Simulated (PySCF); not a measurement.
A series of related compounds: [Cu(OAc)2]-, [C4H6CuO4]-; SMILES [Cl][Cu-][Cl], [Cl2Cu]-; [Cu(SiH3)2]- ([SiH3][Cu-][SiH3], [CuH6Si2]-); `[F][Cu-][F]`, [CuF2]-; [Cu(SeMe)2]- (SMILES C[Se][Cu-][Se]C); [Cu(OH)2]-, [CuH2O2]-; [CuMe2]-, [C2H6Cu]-; `[H][Cu-][H]`, [CuH2]-; `[Br][Cu-][Br]`, [Br2Cu]-; SMILES N#[C][Cu-][C]#N, [C2CuN2]-; [Cu(vinyl)2]-, [C4H6Cu]-; `[NH2][Cu-][NH2]`, [CuH4N2]-.

One conformer, averaged over atoms made equivalent by symmetry, fast rotation or ring inversion, no solvent model, relativity neglected. Shielding tensors at B3LYP/pcSseg-1 (pcSseg-2 on Cu) (GIAO); coordinates at the PBE0-D3(BJ)/def2-SVP level; PySCF 2.14.0 with density-fitted response routines.

Problem. How does the $^{63}$Cu shielding change along the series?

Solution. 
| compound | change | σ (ppm) | HOMO–LUMO gap (eV) |
| --- | --- | --- | --- |
| [Cu(OAc)2]- | both: Cl to OAc1 | 729 | 5.95 |
| [CuCl2]- | base | 976 | 6.35 |
| [Cu(SiH3)2]- | both: Cl to SiH3 | 1360 | 5.55 |
| [CuF2]- | both: Cl to F | -258 | 5.96 |
| [Cu(SeMe)2]- | both: Cl to SeMe | 1155 | 5.13 |
| [Cu(OH)2]- | both: Cl to OH | -228 | 5.36 |
| [CuMe2]- | both: Cl to Me | 677 | 5.78 |
| [CuH2]- | both: Cl to H | 1443 | 7.12 |
| [CuBr2]- | both: Cl to Br | 1169 | 6.20 |
| [Cu(CN)2]- | both: Cl to CN | 1178 | 6.98 |
| [Cu(vinyl)2]- | both: Cl to vinyl | 821 | 5.51 |
| [Cu(NH2)2]- | both: Cl to NH2 | 102 | 5.38 |

Relativistic effects, spin–orbit coupling among them, are left out; they matter for Br and for the light atoms bonded to it.

Timing: 12 timed runs behind this (B3LYP/pcSseg-1 Cu:pcSseg-2 NMR shielding; inputs of 3 to 15 atoms) took 2.8 to 96 s of wall time each (median 6.9 s), on one thread of AMD EPYC or Arm Neoverse V2 (where recorded). Some hosts were shared, so the times are rough.
